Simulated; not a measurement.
Results of a calculation; reference values are marked as such.
Q: Coulomb parameter of the 3d shell of neutral titanium in the model configuration [Ar] 3d1 4s2 4p1, as a second difference U = [E(n + 0.25) + E(n - 0.25) - 2 E(n)] / (0.25)^2 with all orbitals relaxed. "Bare": the charge of the atom changes with n. "Screened": the 4p shell takes up the change at fixed total charge, which measures U(3d,3d) + U(4p,4p) - 2 U(3d,4p). Level of theory: scalar-relativistic Kohn-Sham, LDA (Slater exchange, Perdew-Wang correlation), spin-unpolarised, spherical densities, finite nucleus; Fermi nuclear charge, rms radius 3.5921 fm (a radial shooting solver on a logarithmic mesh with Libxc functionals). Estimate both.

A: U(bare) = 11.334 eV, U(screened by 4p) = 4.585 eV, against the Slater integral F0(3d,3d) = 18.327 eV with frozen orbitals. The step up makes a negative ion, whose loosely bound charge lowers the bare value.

Timing: 5 timed runs behind this took 0.07 to 0.08 s of wall time each (median 0.08 s), on one thread (processor not recorded).
